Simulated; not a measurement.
`C#C[O][GeH2][CH3]` + H–F → `[CH3][GeH2][F]` + `C#CO`  (ligand exchange at a Ge–O bond)

Isolated molecules relaxed with PBE0-D4/def2-TZVP; ΔE leaves out vibrations. CCSD(T)/CBS is the MP2 limit (def2-TZVPP, def2-QZVPP) plus CCSD(T) − MP2 in def2-TZVPP, frozen cores. This one scheme is used for every species. DFT in def2-TZVPP. B3LYP here is the variant with VWN-RPA as its local correlation; programs differ in this. For Ge outer-core shells are correlated without core-valence functions, which leaves a few kJ/mol of doubt a bond. Scalar relativity is left out up to krypton. One conformer a species, not always the lowest.

```json
{"level": "PBE-D4", "ΔE (kJ/mol)": "-13.1", "difference from CCSD(T)/CBS": "-5.5"}
{"level": "r2SCAN-D4", "ΔE (kJ/mol)": "-15.3", "difference from CCSD(T)/CBS": "-7.7"}
{"level": "PBE0-D4", "ΔE (kJ/mol)": "-12.1", "difference from CCSD(T)/CBS": "-4.5"}
{"level": "B3LYP-D4", "ΔE (kJ/mol)": "-13.6", "difference from CCSD(T)/CBS": "-6.0"}
{"level": "ωB97X-V", "ΔE (kJ/mol)": "-17.5", "difference from CCSD(T)/CBS": "-9.9"}
{"level": "ωB97M-V", "ΔE (kJ/mol)": "-16.3", "difference from CCSD(T)/CBS": "-8.7"}
{"level": "B2PLYP", "ΔE (kJ/mol)": "-16.0", "difference from CCSD(T)/CBS": "-8.4"}
{"level": "PBE", "ΔE (kJ/mol)": "-19.0", "difference from CCSD(T)/CBS": "-11.4"}
{"level": "r2SCAN", "ΔE (kJ/mol)": "-17.1", "difference from CCSD(T)/CBS": "-9.5"}
{"level": "PBE0", "ΔE (kJ/mol)": "-17.4", "difference from CCSD(T)/CBS": "-9.8"}
{"level": "B3LYP", "ΔE (kJ/mol)": "-22.9", "difference from CCSD(T)/CBS": "-15.3"}
{"level": "HF/def2-TZVPP", "ΔE (kJ/mol)": "-26.0", "difference from CCSD(T)/CBS": "-18.4"}
{"level": "MP2/def2-TZVPP", "ΔE (kJ/mol)": "-2.4", "difference from CCSD(T)/CBS": "5.2"}
{"level": "SCS-MP2/def2-TZVPP", "ΔE (kJ/mol)": "-8.7", "difference from CCSD(T)/CBS": "-1.1"}
{"level": "CCSD/def2-TZVPP", "ΔE (kJ/mol)": "-11.2", "difference from CCSD(T)/CBS": "-3.6"}
{"level": "CCSD(T)/def2-TZVPP", "ΔE (kJ/mol)": "-8.1", "difference from CCSD(T)/CBS": "-0.5"}
{"level": "HF/def2-QZVPP", "ΔE (kJ/mol)": "-27.2", "difference from CCSD(T)/CBS": "-19.6"}
{"level": "MP2/def2-QZVPP", "ΔE (kJ/mol)": "-2.6", "difference from CCSD(T)/CBS": "5.0"}
{"level": "SCS-MP2/def2-QZVPP", "ΔE (kJ/mol)": "-9.1", "difference from CCSD(T)/CBS": "-1.5"}
{"level": "HF/CBS(def2)", "ΔE (kJ/mol)": "-27.4", "difference from CCSD(T)/CBS": "-19.8"}
{"level": "MP2/CBS(def2)", "ΔE (kJ/mol)": "-2.0", "difference from CCSD(T)/CBS": "5.6"}
{"level": "CCSD/CBS(def2)", "ΔE (kJ/mol)": "-10.7", "difference from CCSD(T)/CBS": "-3.1"}
{"level": "CCSD(T)/CBS", "ΔE (kJ/mol)": "-7.6", "difference from CCSD(T)/CBS": "0"}
```

Largest T1 diagnostic among the species: 0.013.

The D4 term adds +9.3 kJ/mol with B3LYP and +5.4 kJ/mol with PBE0; it sums over pairs of atoms, weighted by their polarisabilities, and B3LYP, whose exchange is more repulsive, gets the larger term. In def2-TZVPP, CCSD(T) changes the Hartree–Fock value by +17.9 kJ/mol (the triples alone add +3.1 kJ/mol) and MP2 changes it by +23.6 kJ/mol.

CCSD(T)/CBS has its own doubt, a few kJ/mol and more with outer-core shells, so smaller differences from it don't rank the levels.

Wall-clock times of runs on species here (2 to 11 atoms): PBE-D4/def2-TZVPP single point (4 runs), 0.2 to 2.2 s each; B97M-V/def2-TZVPP single point (3 runs), 0.45 to 7.5 s each; r2SCAN-D4/def2-TZVPP single point (4 runs), 0.5 to 4.4 s each; PBE0-D4/def2-TZVP relaxation (4 runs), 0.76 to 26 s each; CCSD(T)/def2-QZVPP single point (2 runs), 0.75 to 33 s each; CCSD(T)/def2-TZVPP single point (4 runs), 0.25 s to 4 min each. They ran on 2 to 4 threads of Arm Neoverse V2 (where recorded). Some hosts were shared, so the times are rough. The program was a development build.
